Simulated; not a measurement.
Values are calculated unless marked as measured or tabulated.
Neutral einsteinium inside a hard spherical wall (all orbitals vanish at R), configuration held at [Rn] 5f11 7s2 and not refilled when levels cross. Code: a radial shooting solver on a logarithmic mesh with Libxc functionals. Model: scalar-relativistic Kohn-Sham, PBE, spin-polarised, spherical densities, finite nucleus; open shells are filled with parallel spins first (spin-orbit coupling, left out, can overturn this in heavy ions); Fermi nuclear charge, rms radius 5.85 fm (estimated from 0.836 A^(1/3) + 0.57 fm). Eigenvalues in eV for spin up, with the zero of energy where the potential of the charges vanishes at infinity; a dash marks a level that is unbound or too diffuse for the functional's potential to be trusted. A positive occupied level is held by the wall or, in an anion where self-interaction has pushed it up, behind a barrier. The pressure on the wall is -dE/dV.

| R (bohr) | E (hartree) | kinetic (hartree) | e(6s) | e(6p) | e(5f) | e(7s) | e(7p, empty) | e(6d, empty) | pressure (GPa) |
|---|---|---|---|---|---|---|---|---|---|
| free | -33794.5682 | 41066.608 | -58.644 | -25.057 | -5.331 | -4.063 | -0.870 | -0.736 | 0 |
| 12 | -33794.5680 | 41066.612 | -58.621 | -25.034 | -5.308 | -4.045 | -0.733 | -0.693 | 0.00393 |
| 8 | -33794.5553 | 41066.711 | -58.120 | -24.540 | -4.815 | -3.585 | 0.505 | -0.110 | 0.458 |
| 6 | -33794.4777 | 41067.133 | -56.723 | -23.192 | -3.433 | -1.823 | 4.055 | 1.538 | 5.84 |
| 4 | -33793.7585 | 41070.363 | -51.366 | -18.242 | 2.099 | 9.071 | 22.387 | 8.854 | 152 |
| 3.5 | -33792.9667 | 41073.869 | -47.566 | -14.603 | 6.254 | 18.724 | 36.851 | 14.473 | 445 |
| 3 | -33791.0678 | 41082.037 | -40.653 | -7.419 | 14.094 | 38.534 | 64.306 | 25.380 | 1530 |

Time and hardware: 7 timed runs behind this took 0.4 to 0.51 s of wall time each (median 0.46 s), on one thread (processor not recorded).
